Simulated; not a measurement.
This geometry of CH3BClFO (8 atoms, charge 0, multiplicity 1) is a first-order saddle point.

All numbers below come from RKS LDA/def2-SVP.

```xyz
8
Properties=species:S:1:pos:R:3
O -0.070 1.290 1.030
B 0.255 0.054 0.598
Cl 1.243 -0.999 1.598
C -0.319 -0.502 -0.748
F 0.058 -1.770 -1.065
H 0.409 2.097 0.787
H -0.047 0.204 -1.577
H -1.437 -0.432 -0.680
```

Problem. Which two structures does it join? (They come from a converged band through this point; their orientation in space is the band's.)

Solution. No bond is made or broken. The dihedral H6–O1–B2–Cl3 goes from 180 to 0°.

Image 0:

```xyz
8
Properties=species:S:1:pos:R:3
O 0.296 1.241 1.155
B 0.342 -0.010 0.664
Cl 1.110 -1.231 1.646
C -0.261 -0.389 -0.738
F -0.124 -1.701 -1.070
H -0.143 1.884 0.566
H 0.219 0.253 -1.524
H -1.347 -0.105 -0.754
```

Image 6:

```xyz
8
Properties=species:S:1:pos:R:3
O 0.039 1.428 0.732
B 0.226 0.121 0.486
Cl 1.044 -0.907 1.656
C -0.304 -0.466 -0.863
F -0.075 -1.800 -1.018
H 0.402 1.709 1.595
H 0.162 0.108 -1.706
H -1.401 -0.249 -0.939
```

Problem. How far does it lie above each of them?

Solution. 8.6 kcal/mol above the first and 11.5 kcal/mol above the second. This is the barrier of this one path; another mechanism may lie lower.

Run time: 110 s on 1 thread of Arm Neoverse N1, on a shared host, peak memory 0.12 GiB.
